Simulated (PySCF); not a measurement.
SiGeCl4O2

The system: SiGeCl4O2, a molecule drawn as a unit of a network glass or zeolite (built as: Ge Si, Cl ends, O bridges); neutral, singlet. The structure was relaxed in the gas phase by PBE0-D3(BJ)/def2-SVP. No frequency run checks that it is a minimum.

SMILES: Cl[Si]1(Cl)[O][Ge]([Cl])([Cl])[O]1

```xyz
8

Cl   -2.303   -1.320   -1.199
Si   -0.384   -0.979   -0.643
Cl    0.795   -2.491   -1.301
O    -0.210   -0.665    1.000
Ge    0.403    0.989    0.646
Cl    2.403    1.336    1.223
Cl   -0.835    2.557    1.326
O     0.178    0.544   -1.082
```
Atoms count from 1 in this order.

Shieldings: GIAO PBE0/pcSseg-1. Shifts are against computed references at the same level: Si TMS (σ 352.0 ppm). Core levels by delta-SCF with SCAN, pcX-2 on the ionised atom and pcseg-1 elsewhere, spin-free X2C (2p3/2 is the spin-free 2p value less a third of a first-order spin-orbit splitting); from the vacuum level, for chosen atoms.

(1) Give the NMR and core-level values of the distinct atoms.

(2) By CAM-B3LYP/def2-SVPD (TDDFT singlets, Tamm-Dancoff triplets, ionisation by delta-SCF), where does absorption start, and what does vertical ionisation take?

Answers

(1) 
| atoms | bonded to | σ (ppm) | δ (ppm) | core level (eV) |
| --- | --- | --- | --- | --- |
| Cl1 Cl3 | 1 Si | 825.0 | - | 2p3/2 206.91 |
| Si2 | 2 Cl + 2 O | 361.3 | -9.3 | 2p3/2 109.87 |
| O4 O8 | 1 Ge + 1 Si | 112.7 | - | 1s 538.54 |
| Ge5 | 2 Cl + 2 O | 1256.1 | - | - |
| Cl6 Cl7 | 1 Ge | 783.8 | - | 2p3/2 207.01 |

Values are those of this one static structure; atoms that internal rotation interchanges would show their mean in an NMR spectrum.

(2) The first singlet with intensity lies at 6.44 eV (f 0.005); what lies below it is dark. The lowest singlet lies at 6.42 eV (f 0.000), the strongest of the first 6 at 7.08 eV (f 0.058), the lowest triplet at 5.92 eV; vertical ionisation takes 11.85 eV.

Shieldings and excitations lack spin-orbit coupling, which matters at and next to atoms heavier than Zn.

Cost: 3 timed runs behind this (inputs of 8 atoms) needed 38 s to 6.1 min of wall time each, on one thread of Arm Neoverse V1. For example: PBE0/pcSseg-1 NMR shielding, 45 s; TDDFT CAM-B3LYP/def2-SVPD, 6.1 min. This isn't a like-for-like benchmark. The hosts were shared, so the times are rough.
